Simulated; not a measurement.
Computed with an electronic-structure code on PBE0-D4/def2-TZVP structures; ΔE is electronic, products minus reactants. CBS: MP2 limit from def2 TZ/QZ plus the TZ coupled-cluster correction, frozen cores. DFT in def2-TZVPP. One conformer a species, not always the lowest.

Reaction (formal exchange of groups at the Si–Cl bond): `BN[SiH2]Cl` + `OCC1CO1` → `BN[SiH2]CO` + `ClC1CO1`

Problem. Is it downhill or uphill in electronic energy at CCSD(T)/CBS, and by how much? (Estimate.)

Solution. The program gave: Uphill: ΔE = +39.6 kcal/mol.

Problem. What do these levels give: PBE-D4, r2SCAN-D4, ωB97M-V, SCS-MP2/def2-QZVPP, MP2/CBS(def2), CCSD/CBS(def2)? (Estimate.)

Solution. The program gave: PBE-D4 35.3, r2SCAN-D4 38.1, ωB97M-V 38.7, SCS-MP2/def2-QZVPP 40.3, MP2/CBS(def2) 40.8, CCSD/CBS(def2) 40.4 kcal/mol.

Largest T1 diagnostic among the species: 0.012.

In def2-TZVPP, CCSD(T) changes the Hartree–Fock value by −4.0 kcal/mol (the triples alone add −0.8 kcal/mol) and MP2 changes it by −2.8 kcal/mol. From PBE to PBE0 (25 % exact exchange), in def2-TZVPP and without D4, ΔE moves by +2.6 kcal/mol.

Wall times of runs on species here (7 to 13 atoms): PBE-D4/def2-TZVPP single point (4 runs), 1.3 to 2.5 s each; PBE0-D4/def2-TZVP vibrational analysis (3 runs), 45 to 92 s each. They ran on 2 to 4 threads of AMD EPYC 7B13 (where recorded). Some hosts were shared, so the times are rough. The program was a development build.
